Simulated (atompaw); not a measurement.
## How hard is this Ra PAW (atompaw) potential?

* Element: Ra
* Generator: atompaw 4.2.0.5
* Type: PAW
* Functional: PBE
* Relativity: scalar-relativistic
* Frozen core: [Xe] 4f14 5d10
* Valence charge: 10
* Reference configuration: 6s2 6p6 6d0 7s1.5 7p0.5
* Partial waves: 6s (bound): rc 2.95 bohr; 7s (bound): rc 3.00 bohr; 6p (bound): rc 2.85 bohr; 7p (bound): rc 3.00 bohr; 6d (bound, empty): rc 3.00 bohr; 6d channel at 0.25 Ry: rc 3.00 bohr
* Local potential: ultrasoft scheme with l = 3 at 0.5 Ry, radius 2.30 bohr
* Core correction: smooth core density matched at 2.55 bohr
* Augmentation charge: sinc compensation charge, radius 2.40 bohr; PAW radius 3.00 bohr; waves and projectors: custom rrkj vanderbiltortho

The pseudo-atom Hamiltonian at the reference potential is diagonalised in spherical Bessel functions j_l(qr) that vanish at 20 bohr, with q² up to the cutoff. All-electron valence levels (Ry): 6s -2.6224, 7s -0.2699, 6p -1.2693, 7p -0.0977, 6d -0.1305.

**Question.** How do the lowest levels (Ry) of each channel move with the cutoff, and are there ghosts?

**Answer.**

```csv
cutoff (Ry),s #1,s #2,s #3,p #1,p #2,p #3,d #1,d #2,f #1,f #2,Σ f·Δε (mRy)
8,-2.6230,-1.2941,-0.2447,-1.2669,-0.0942,0.0348,-0.1292,0.0286,0.0647,0.1648,55.7
10,-2.9406,-2.6215,-0.2691,-1.2690,-0.0963,0.0337,-0.1303,0.0285,0.0645,0.1631,5.9
12,-3.6576,-2.6223,-0.2698,-1.2692,-0.0972,0.0333,-0.1304,0.0285,0.0643,0.1609,1.2
15,-4.0251,-2.6224,-0.2698,-1.2692,-0.0976,0.0331,-0.1304,0.0285,0.0638,0.1552,0.8
18,-4.2964,-2.6224,-0.2699,-1.2693,-0.0976,0.0331,-0.1305,0.0285,0.0634,0.1492,0.3
21,-4.3781,-2.6224,-0.2699,-1.2693,-0.0976,0.0264,-0.1305,0.0284,0.0629,0.1420,0.1
400,-4.4564,-2.6224,-0.2699,-1.2693,-1.0551,-0.0976,-0.1305,0.0284,0.0613,0.1227,0.0
```

Result: ghost states, extra bound levels that the all-electron valence spectrum of the same l lacks: s at -60.6 eV, p at -14.4 eV (a true bound ghost makes a file unfit for plane-wave use); 10 mRy is reached at 10 Ry and 1 mRy at 15 Ry.

The atompaw run behind this needed 6.8 s on one thread (processor not recorded).
